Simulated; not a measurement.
V+, configuration [Ar] 3d4.

Calculated with a radial shooting solver on a logarithmic mesh with Libxc functionals: scalar-relativistic Kohn-Sham, TASK exchange with Perdew-Wang LDA correlation, spin-polarised, spherical densities, finite nucleus; open shells are filled with parallel spins first; meta-GGA in the generalised Kohn-Sham scheme; Fermi nuclear charge, rms radius 3.6002 fm.

Energy parts (Ry):
part                       energy
total                 -1897.36084
kinetic                1914.04720
electron-nucleus      -4513.13498
Hartree                 792.04736
exchange-correlation    -90.32042

Orbitals (lengths in bohr, moments of r in powers of bohr; <r^-3> diverges for s and p1/2; r(max) is where P^2 peaks):
orbital	occ.	eigenvalue (Ry)	<1/r>	<r^-3>	r(max)
1s down	1	-396.0928	22.81	-	0.04351
1s up	1	-396.0870	22.81	-	0.04351
2s up	1	-45.08896	4.806	-	0.2557
2s down	1	-44.94871	4.819	-	0.2555
2p up	3	-37.62909	4.699	310.7	0.2081
2p down	3	-37.52871	4.711	312.3	0.2078
3s up	1	-5.67827	1.465	-	0.8249
3s down	1	-5.31408	1.459	-	0.8258
3p up	3	-3.68370	1.326	35.39	0.8531
3p down	3	-3.31615	1.324	34.96	0.8547
3d up	4	-0.68969	0.9398	2.394	0.9248

The highest occupied level is 3d up at -9.384 eV. Summed over all electrons, <r^2> = 21.72 bohr^2, which gives a Langevin (diamagnetic) susceptibility term of -17.2 x 10^-6 cm^3/mol.

Run on one thread of a shared host, so times are rough (Arm Neoverse V2): 0.19 s of CPU time, 0.19 s wall, 22 iterations on 2259 mesh points.

Empty levels of this run are not shown, since the potential may be unsettled where no density lies.
